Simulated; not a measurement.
Start from `CB(F)I` and change one element to get `[CH3][Ga]([F])[I]`.

PBE0-D4/def2-TZVP geometries, multiplicity 1.

Elements past krypton have def2 core potentials. Scalar relativity is left out up to krypton.

| property | `CB(F)I` |
| --- | --- |
| HOMO energy (PBE0/def2-TZVPP) / eV | -7.65 |
| HOMO energy (PBE/def2-TZVPP) / eV | -6.49 |
| zero-point energy (PBE0-D4/def2-TZVP) / kJ/mol | 114.2 |
| HOMO–LUMO gap (PBE0/def2-TZVPP) / eV | 6.74 |
| HOMO–LUMO gap (ωB97M-V/def2-TZVPP) / eV | 10.94 |
| HOMO–LUMO gap (PBE/def2-TZVPP) / eV | 4.62 |

(1) Give the same properties after the change, and the shifts. (Estimate.)

## Answers

(1) Computed: 
```csv
property,`[CH3][Ga]([F])[I]`,shift
HOMO energy (PBE0/def2-TZVPP) / eV,-7.81,-0.16
HOMO energy (PBE/def2-TZVPP) / eV,-6.65,-0.16
zero-point energy (PBE0-D4/def2-TZVP) / kJ/mol,101.4,-12.8
HOMO–LUMO gap (PBE0/def2-TZVPP) / eV,6.62,-0.12
HOMO–LUMO gap (ωB97M-V/def2-TZVPP) / eV,10.46,-0.48
HOMO–LUMO gap (PBE/def2-TZVPP) / eV,4.69,0.07
```

With PBE0 the HOMO falls by 0.16 eV and the LUMO falls by 0.28 eV, so the gap narrows by about 0.12 eV. PBE moves the HOMO by -0.16 eV and ωB97M-V by -0.14 eV.

Spin–orbit coupling is left out; it splits and shifts lone-pair levels of the heavy atoms by tenths of an eV.

Positive LUMOs are unbound, so they and the gaps depend on the basis.

Wall times of runs on species here (7 atoms): PBE0-D4/def2-TZVPP single point (2 runs), 2.5 to 2.8 s each; B97M-V/def2-TZVPP single point (2 runs), 5.5 to 7 s each; PBE0-D4/def2-TZVP relaxation (2 runs), 22 s to 2.2 min each; PBE0-D4/def2-TZVP vibrational analysis (2 runs), 82 s to 2.4 min each. They ran on 2 to 4 threads of AMD EPYC 7B13 (where recorded). Some hosts were shared, and the program was a development build.
